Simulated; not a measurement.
Results of a calculation; reference values are marked as such.
Kinetic energies: the exact non-interacting value of the Kohn-Sham orbitals and orbital-free approximations, as 100 (|E| - |E exact|)/|E exact|, negative where the magnitude is too small. Species: Li2+ 1s1; Ra [Rn] 7s2; He+ 1s1; Tc [Kr] 4d5 5s2. Code: a radial shooting solver on a logarithmic mesh with Libxc functionals. Model: non-relativistic Kohn-Sham, r2SCAN, spin-polarised, spherical densities, point nucleus; meta-GGA in the generalised Kohn-Sham scheme. Every spin shell is full or empty, so the densities are truly spherical. Functionals are evaluated on that one density, not self-consistently.

functional          Li2+       Ra      He+       Tc
exact (hartree)  4.50016  23093.9  2.00016  4204.96
Thomas-Fermi       -8.34    -4.46    -8.41    -5.52
von Weizsacker     0.00   -65.71    0.00   -56.27
TF + vW/5         +11.66    +2.40   +11.59    +3.23
LC94               +2.27    +0.05    +2.21    +0.09
APBEK              +2.11    +0.07    +2.05    +0.16
revAPBEK           +3.00    +0.20    +2.95    +0.35
Perdew 92          +2.79    -0.64    +2.72    -0.65
Pearson            -2.31    -0.79    -2.37    -0.94
LKT               +62.62   +15.38   +62.51   +20.39
DePristo-Kress     +2.94    -0.18    +2.84    -0.05

Cost: 4 timed runs behind this needed 0.09 to 0.43 s of wall time each, on one thread (processor not recorded).
